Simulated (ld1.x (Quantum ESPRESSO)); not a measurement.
## Logarithmic derivatives: mendelevium (Md), PAW

ld1.x (Quantum ESPRESSO) 7.5 input, shortened:

```
&input
   title='Md', zed=101., rel=2, dft='BP', iswitch=3,
   config='[Rn] 5f12 6d1 7s2 7p0', rel_dist='average'
 /
 &inputp
   pseudotype=3, lpaw=.true., tm=.true., lloc=-1, rcloc=2.05,
   nlcc=.false.,
   which_augfun='PSQ', rmatch_augfun_nc=.true.
 /
8
6S  1  0   2.00   0.00  1.55  1.75  0.0
7S  2  0   2.00   0.00  1.55  1.75  0.0
6P  2  1   6.00   0.00  2.05  2.65  0.0
7P  3  1   0.00   0.00  2.05  2.65  0.0
5D  3  2  10.00   0.00  0.95  1.30  0.0
6D  4  2   1.00   0.00  0.95  1.30  0.0
5F  4  3  12.00   0.00  1.20  1.65  0.0
5F  4  3   0.00   0.30  1.20  1.65  0.0
 &test
   configts(1)='5d10 5f12 6s2 6p6 6d1 7s2 7p0'
 /
```

Open shells are filled in proportion to 2j + 1 (rel_dist='average').

The phase is arctan(r·u′/u) with u = r·R(r), unwrapped; energies in Ry, scanned from -13 to 5 Ry. A pole is an energy at which the radial function vanishes at the test radius. The pseudo phase is shifted by a multiple of π to meet the all-electron one at the reference energy, and phase errors are pseudo minus all-electron; the curves can meet again beyond the range given. Levels narrower than the energy grid can be missing from the lists of poles.

| channel | radius (bohr) | reference energy (Ry) | poles, all-electron | poles, pseudo | unbroken range about the reference energy with phases within 0.05 rad | phase error 1 Ry above the reference energy (rad) |
| --- | --- | --- | --- | --- | --- | --- |
| s | 2.90 | -0.38 | -4.86, 1.96 | -4.86, 1.70 | below 2.2 | -0.010 |
| p1/2 | 2.90 | -0.13 | -2.99, 3.09 | -2.99, 2.61 | below 2.7 | -0.027 |
| p3/2 | 2.90 | -0.07 | -1.66, 4.34 | -5.32, -1.66, 3.81 | -5.0 to 1.0 | -0.036 |
| d3/2 | 2.90 | -0.15 | 0.71 | 0.72 | below 2.6 | +0.002 |
| d5/2 | 2.90 | -0.10 | 0.90 | 0.91 | below 2.8 | +0.002 |
| f5/2 | 2.90 | -0.84 | -0.81, 3.90 | -0.81, 3.91 | the whole range | +0.000 |
| f7/2 | 2.90 | -0.68 | -0.64, 3.98 | -0.64, 3.99 | the whole range | +0.000 |

The ghost test of this file was not conclusive.

Phases in the d5/2 channel:

| E (Ry) | all-electron | pseudo |
| --- | --- | --- |
| -13.00 | 1.475 | 1.475 |
| -12.52 | 1.473 | 1.473 |
| -12.04 | 1.471 | 1.471 |
| -11.56 | 1.469 | 1.469 |
| -11.08 | 1.466 | 1.466 |
| -10.60 | 1.464 | 1.464 |
| -10.12 | 1.462 | 1.462 |
| -9.64 | 1.459 | 1.459 |
| -9.16 | 1.456 | 1.456 |
| -8.68 | 1.452 | 1.452 |
| -8.20 | 1.449 | 1.449 |
| -7.72 | 1.445 | 1.445 |
| -7.24 | 1.441 | 1.441 |
| -6.76 | 1.436 | 1.436 |
| -6.28 | 1.431 | 1.431 |
| -5.80 | 1.425 | 1.425 |
| -5.32 | 1.418 | 1.418 |
| -4.84 | 1.410 | 1.410 |
| -4.36 | 1.401 | 1.401 |
| -3.88 | 1.390 | 1.390 |
| -3.40 | 1.376 | 1.376 |
| -2.92 | 1.359 | 1.359 |
| -2.44 | 1.335 | 1.335 |
| -1.96 | 1.301 | 1.301 |
| -1.48 | 1.247 | 1.247 |
| -1.00 | 1.140 | 1.140 |
| -0.52 | 0.815 | 0.815 |
| -0.04 | -0.678 | -0.678 |
| 0.44 | -1.397 | -1.396 |
| 0.92 | -1.576 | -1.574 |
| 1.40 | -1.672 | -1.669 |
| 1.88 | -1.756 | -1.749 |
| 2.36 | -1.863 | -1.846 |
| 2.84 | -2.063 | -2.013 |
| 3.32 | -2.650 | -2.437 |
| 3.80 | -3.845 | -3.538 |
| 4.28 | -4.324 | -4.208 |
| 4.76 | -4.491 | -4.431 |

Timing: the calculation behind this needed 3.9 s of wall time on one thread (processor not recorded).
